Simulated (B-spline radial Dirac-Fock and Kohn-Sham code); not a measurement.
Total and shell-resolved photoionisation of Sg⁵⁺

System: Sg⁵⁺, configuration [Rn] 5f14 6d1 (predicted ground configuration).

Level of theory: independent-particle photoionisation in a Dirac-Hartree-Slater potential with a Latter tail, all multipoles, thresholds from Dirac-Fock ΔSCF; an atomic code on a B-spline grid.

Computed thresholds (eV): K 164800.5, L1 32883.1, L2 31850.8, L3 23981.7, M1 8792.4, M2 8316.0, M3 6424.0, M4 5699.8, M5 5358.2, N1 2509.2, N2 2283.6, N3 1752.8, N4 1403.3, N5 1312.7, N6 851.7, N7 826.4, O1 665.8, O2 567.8, O3 425.8, O4 281.7, O5 260.7, O6 93.97, O7 90.36, P1 157.2, P2 122.5, P3 94.72, P4 58.17, P5 56.32.

```
photon energy (eV)  total (b)  K (%)  L (%)  M (%)  N (%)  O (%)  P (%)
              68.8     444500      –      –      –      –      –  100.0
              78.7     278900      –      –      –      –      –  100.0
              87.2     198000      –      –      –      –      –  100.0
               174  8.646e+06      –      –      –      –   94.3    5.7
               247     722500      –      –      –      –   68.7   31.3
               279     642000      –      –      –      –   72.1   27.9
               536  1.052e+06      –      –      –      –   94.0    6.0
               610  1.061e+06      –      –      –      –   95.1    4.9
              1470  2.275e+06      –      –      –   83.4   16.0    0.7
              1770  1.677e+06      –      –      –   83.7   15.6    0.7
              1910  1.435e+06      –      –      –   83.4   15.8    0.7
              3260     456400      –      –      –   82.2   16.8    1.0
              3510     385300      –      –      –   81.9   17.0    1.0
              3620     358800      –      –      –   81.8   17.1    1.1
              6930     266300      –      –   71.1   23.1    5.3    0.5
              8270     168900      –      –   70.5   23.4    5.5    0.5
             15600      38010      –      –   73.0   21.0    5.3    0.7
             16800      31520      –      –   73.0   20.9    5.3    0.7
             23400      13540      –      –   73.0   20.8    5.4    0.8
             35200      17460      –   72.8   19.8    5.6    1.5    0.2
             40200      12560      –   73.2   19.5    5.5    1.5    0.2
            120000      749.3      –   74.3   18.6    5.3    1.5    0.3
            157000      371.9      –   74.4   18.5    5.3    1.5    0.3
```

Run: 12 s of CPU time on 1 thread of Neoverse-N1 (shared host), peak memory 0.46 GiB.
